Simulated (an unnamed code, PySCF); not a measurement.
Process, species as SMILES: CCCCCO → [CH2]CCC + [CH2]O (the C-C bond at the site shown breaks; other sites are not compared here)
Geometries: B3LYP-D3(BJ)/def2-TZVP minima from the unnamed code, one conformer each, not searched for the lowest. Frequencies are from the unnamed code or PySCF.
Geometry of the first species:
```
C
H 1 1.0957
H 1 1.0958 2 106.06
C 1 1.5266 2 109.30 3 -118.02
H 4 1.0939 1 110.11 2 -63.19
H 4 1.0970 5 106.61 1 118.51
C 4 1.5214 5 108.66 6 117.41
H 7 1.0916 4 110.16 5 62.67
H 7 1.0982 8 107.26 4 -119.68
O 7 1.4242 8 105.36 9 -117.93
H 10 0.9633 7 108.41 8 179.95
C 1 1.5270 2 109.14 3 117.47
H 12 1.0947 1 109.12 2 64.54
H 12 1.0949 13 106.11 1 -117.48
C 12 1.5258 13 109.60 14 -118.24
H 15 1.0915 12 111.49 13 58.05
H 15 1.0927 16 107.74 12 122.10
H 15 1.0927 16 107.74 17 115.76
```

Wanted: bond dissociation energy (enthalpy at 298 K, with B3LYP-D3(BJ) rigid-rotor harmonic-oscillator terms), in eV. Cores are frozen in the correlated levels unless marked. UHF or UKS for open shells. Spin-orbit coupling is left out. Non-relativistic. 

```csv
level,program,bond dissociation energy (eV)
HF/cc-pVDZ,unnamed code,2.54
RI-HF/cc-pVTZ,unnamed code,2.47
PBE/def2-TZVPD,unnamed code,3.49
BLYP/def2-TZVPD,unnamed code,3.20
revPBE-D3(BJ)/def2-TZVPD,unnamed code + dftd3,3.43
revPBE-D4/def2-TZVPD,unnamed code + dftd4,3.48
r2SCAN-D3(BJ)/def2-TZVPD,unnamed code + dftd3,3.35
PBE0/6-31G*,unnamed code,3.69
PBE0-D3(BJ)/def2-TZVP,unnamed code + dftd3,3.59
PBE0-D3(BJ)/def2-TZVPD,unnamed code + dftd3,3.58
PBE0/def2-TZVP,unnamed code,3.52
CAM-B3LYP-D3(BJ)/def2-TZVPD,unnamed code + dftd3,3.53
CAM-B3LYP-D4/def2-TZVPD,unnamed code + dftd4,3.53
LC-wPBE-D3(BJ)/def2-TZVPD,unnamed code + dftd3,3.58
MP2/cc-pVDZ,unnamed code,3.83
SCS-MP2/STO-3G,unnamed code,4.25
SCS-MP2/6-31G,unnamed code,3.51
CCSD/cc-pVDZ,unnamed code,3.56
CCSD(T)/STO-3G,unnamed code,4.16
CCSD(T)/6-31G*,unnamed code,3.72
```
